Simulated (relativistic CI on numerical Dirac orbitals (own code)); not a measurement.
# What each ingredient does to the levels of Mt CII

Base calculation: Dirac-Coulomb-Breit CI, separate exchange-only KLI orbitals for each configuration, a model potential for QED, unscaled Slater integrals.

Configurations in the expansion (outside the closed core 1s2): 2s2 2p4, 2s 2p5, 2p6, 2s2 2p3 3s, 2s2 2p3 3p, 2s2 2p3 3d, 2p5 3s, 2p5 3p, 2s 2p4 3s, 2p5 3d, 2s 2p4 3p, 2s2 2p3 4s, 2s2 2p3 4p, 2s2 2p2 3s2, 2s 2p4 3d, 2s2 2p3 4d. Levels of other configurations are missing.

The lowest level and the first level of each name with at least 55 % of one term (blank where a level has no safe partner in the second run):

| Level | Base (eV) | Shift (eV) |
| --- | --- | --- |
| 2s2 2p4 3P_2 | 0.0 | 0.0 |
| 2s2 2p4 1S_0 | 113.5 | +1.5 |
| 2s2 2p4 3P_1 | 9540.3 | -2.6 |
| 2s2 2p4 1D_2 | 9551.1 | -2.6 |
| 2s 2p5 3P°_2 | 10283.4 | -1.3 |
| 2s 2p5 1P°_1 | 10440.6 | -0.7 |
| 2s2 2p4 3P_0 | 19207.9 | +4.2 |
| 2s 2p5 3P°_0 | 19874.6 | -2.7 |
| 2s 2p5 3P°_1 | 19916.6 | -2.4 |
| 2p6 1S_0 | 20798.2 | -9.8 |
| 2s2 2p3 3p 3P_0 | 21048.0 | -3.4 |
| 2s2 2p3 3d 3P°_0 | 21171.5 | -3.3 |
| 2s2 2p3 3s 3D°_3 | 27506.3 | -3.3 |
| 2s2 2p3 3s 3S°_1 | 27513.7 | -3.3 |
| 2s2 2p3 3s 1D°_2 | 27525.9 | -2.8 |
| 2s2 2p3 3s 3P°_0 | 27622.2 | -0.8 |
| 2s2 2p3 3s 3P°_1 | 27623.7 | -1.9 |
| 2s2 2p3 3p 3D_1 | 27824.7 | -2.1 |
| 2s 2p4 3s 5P_3 | 28135.0 | -3.5 |
| 2s 2p4 3s 3P_2 | 28195.0 | -3.2 |
| 2s2 2p3 4d 3P°_0 | 28460.8 | -4.0 |

At this charge energies of transitions that change n are usually good to better than 1 %, and those within a shell (Δn = 0) to a few per cent.

One thing was changed in a second run, which moved the levels as shown. Which?
A. one mean potential for all configurations
B. QED terms removed
C. Breit term removed
D. configuration mixing switched off

D. Configuration mixing switched off. Without mixing, levels that were pushed by configurations of the same parity and J return to their single-configuration places.

LS names give the leading component of a level, which can be under half, so a name can repeat, a term be missing and a line seem to break the LS rules.

Of two timed runs behind this, the shorter took 0.62 s of wall time and the longer 0.68 s, on one thread (processor not recorded).
